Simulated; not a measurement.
Reaction (isomerisation): `F[C@H]1C[C@@H]1[ZnH]` → `C/C(F)=[CH]\[ZnH]`

Calculated with an electronic-structure code (gas phase, PBE0-D4/def2-TZVP geometries, no zero-point term in ΔE). CCSD(T)/CBS is the MP2 limit (def2-TZVPP, def2-QZVPP) plus CCSD(T) − MP2 in def2-TZVPP, frozen cores. DFT in def2-TZVPP. Scalar relativity is left out up to krypton.

CCSD(T)/CBS gives -72.2 kJ/mol.

Problem. Another level gave -68.0 kJ/mol. Which?
A. ωB97X-V/def2-TZVPP
B. HF/def2-TZVPP
C. ωB97M-V/def2-TZVPP
D. B2PLYP/def2-TZVPP

Solution. C. ωB97M-V -68.0, ωB97X-V -60.0, B2PLYP -76.0, HF/def2-TZVPP -81.3 kJ/mol.

Largest T1 diagnostic among the species: 0.014.

In def2-TZVPP, CCSD(T) changes the Hartree–Fock value by +9.7 kJ/mol (the triples alone add −2.0 kJ/mol) and MP2 changes it by +17.2 kJ/mol. From PBE to PBE0 (25 % exact exchange), in def2-TZVPP and without D4, ΔE moves by +6.4 kJ/mol.

CCSD(T)/CBS has its own doubt, a few kJ/mol, so smaller differences from it don't rank the levels.

Wall-clock times of runs on species here (10 atoms): PBE0-D4/def2-TZVPP single point (2 runs), 2.8 to 4.1 s each; PBE0-D4/def2-TZVP vibrational analysis, 2.4 min. They ran on 4 threads of Arm Neoverse V1 or Intel Xeon at 2.6 GHz. The hosts were shared, and the program was a development build.
